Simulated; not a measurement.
A set of 12 reactions (isomerisation), with CCSD(T)/CBS values in kJ/mol:

| reaction | ΔE |
| --- | --- |
| `CCOBS` → `CC(S)BO` | 40.7 |
| `N[SiH](F)OCF` → `NC(F)O[SiH2]F` | 98.6 |
| `CC1C[SiH2]S1` → `C=C[SiH](C)S` | -23.6 |
| `C=C1NCO1` → `NC1=COC1` | 34.1 |
| `CC1=NCCO1` → `C#CCNCO` | 186.7 |
| `CBSCN` → `CCB(N)S` | -171.9 |
| `C#CCS` → `C=C=CS` | -10.9 |
| `N[SiH]1CS1` → `SC1N[SiH2]1` | 209.3 |
| `C[SiH2]C(=O)O` → `O=C(O)C[SiH3]` | 10.2 |
| `C[SiH2]C(=O)O` → `O=COC[SiH3]` | 94.9 |
| `[BH2][AlH][O][SiH2]C` → `CO[SiH2][BH][AlH2]` | 276.5 |
| `CC(C)(C)N[SiH2]NC(C)(C)C` → `CCN(CC)[SiH2]N(CC)CC` | 78.8 |

Calculated with an electronic-structure code (gas phase, PBE0-D4/def2-TZVP geometries, no zero-point term in ΔE). CBS: MP2 limit from def2 TZ/QZ plus the TZ coupled-cluster correction, frozen cores. Functionals use def2-TZVPP. B3LYP here is the variant with VWN-RPA as its local correlation; programs differ in this. Each species was taken in one conformer, which may not be the lowest.

Q: Give the mean, mean absolute and largest difference (level minus CCSD(T)/CBS, kJ/mol) for: PBE-D4, r2SCAN-D4, B3LYP-D4, ωB97X-V, B2PLYP, r2SCAN, PBE0, B3LYP, SCS-MP2/def2-TZVPP, CCSD/def2-TZVPP, CCSD(T)/def2-TZVPP, HF/def2-QZVPP, MP2/def2-QZVPP, SCS-MP2/def2-QZVPP. (An estimate is asked.)

A: Computed: 
| level | mean | mean absolute | largest |
| --- | --- | --- | --- |
| PBE-D4 | -4.2 | 12.9 | -31.9 |
| r2SCAN-D4 | 0.3 | 7.4 | 25.5 |
| B3LYP-D4 | -3.6 | 8.4 | -19.8 |
| ωB97X-V | 0.3 | 8.6 | 25.3 |
| B2PLYP | -0.7 | 4.5 | -10.5 |
| r2SCAN | 0.5 | 7.3 | 25.3 |
| PBE0 | -0.5 | 9.7 | 26.8 |
| B3LYP | -3.2 | 8.9 | -18.9 |
| SCS-MP2/def2-TZVPP | 1.0 | 3.6 | 9.8 |
| CCSD/def2-TZVPP | -0.7 | 3.2 | 5.7 |
| CCSD(T)/def2-TZVPP | -1.0 | 2.8 | 5.2 |
| HF/def2-QZVPP | 0.8 | 10.8 | -23.4 |
| MP2/def2-QZVPP | 3.3 | 5.4 | 15.3 |
| SCS-MP2/def2-QZVPP | 1.7 | 3.2 | 11.4 |

The largest T1 diagnostic in the set is 0.015, for `O=COC[SiH3]` (customary mark 0.02).

CCSD(T)/CBS is a level of theory with its own doubt, and the functionals carry their triple-zeta basis error, so these figures describe this set and don't rank the functionals.

Wall-clock times of runs on species here (8 to 33 atoms): PBE-D4/def2-TZVPP single point (23 runs), 1 to 6 s each on 2 to 11 threads, plus one NVIDIA H100 GPU for 2 of the runs; r2SCAN-D4/def2-TZVPP single point (23 runs), 1.5 to 11 s each on 2 to 11 threads, plus one NVIDIA H100 GPU for 2 of the runs; MP2/def2-QZVPP single point (23 runs), 7.5 to 59 s each on 2 to 11 threads, plus one NVIDIA H100 GPU for 2 of the runs; PBE0-D4/def2-TZVP vibrational analysis (10 runs), 70 s to 6.3 min each on 2 to 4 threads. They ran on various AMD EPYC, Arm Neoverse and Intel Xeon processors (where recorded). Some hosts were shared with other jobs. The program was a development build.
